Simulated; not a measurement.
Ideal-gas functions of AlGaH4O, SMILES `[AlH2][O][GaH2]` at 800 K and 1 bar, from a frequency run at PBE0-D4/def2-TZVP.

Molar mass 116.74 g/mol, point group C2v (symmetry number 2), electronic degeneracy 1, moments of inertia 7.872, 269.297, 269.408 u Å². Harmonic wavenumbers (cm⁻¹, unscaled): 63, 77, 122, 423, 530, 554, 619, 625, 730, 796, 1062, 1928, 1930, 1999, 2001.

Use S(trans) = R[1.5 ln M + 2.5 ln T − 1.1517]; rotational temperatures θ = 24.2544 K / I; S(rot) = R[ln(√π/σ · √(T³/θAθBθC)) + 1.5]; for each mode x = 1.438777 ν̃/T, S = R[x/(eˣ − 1) − ln(1 − e⁻ˣ)] and H = RT x/(eˣ − 1); 1 cm⁻¹ = 0.0119627 kJ/mol; R = 8.31446 J/(mol·K).

Q: By hand: the entropy, in J/(mol·K).

A: Translation 188.7. Rotation: θ = 3.0811, 0.0901, 0.09 K, giving 110.2. Vibration, mode by mode: 26.43, 24.76, 20.94, 10.79, 9.02, 8.68, 7.84, 7.77, 6.62, 6.01, 4.09, 1.19, 1.19, 1.08, 1.07, in all 137.5. Electronic 0.0. Sum 436.4 J/(mol·K).

Q: By hand: H − E and G − E in kJ/mol, counted from the electronic energy.

A: Zero-point energy ½ × 13459 × 0.0119627 = 80.5; thermal vibration 49.2; translation, rotation and pV give 4 RT = 26.6. H − E = 156.3 kJ/mol, and G − E = 156.3 − 800 × 436.4/1000 = -192.8 kJ/mol.

Vibration gives 32 % of the entropy, 72.1 J/(mol·K) of it from the modes under 150 cm⁻¹: soft modes count most, and the harmonic formula is weakest for them.

Wall-clock times of runs on this molecule (7 atoms): PBE0-D4/def2-TZVP relaxation, 23 s; PBE0-D4/def2-TZVP vibrational analysis, 65 s. They ran on 2 threads of Arm Neoverse V2. The hosts were shared with other jobs. The program was a development build.
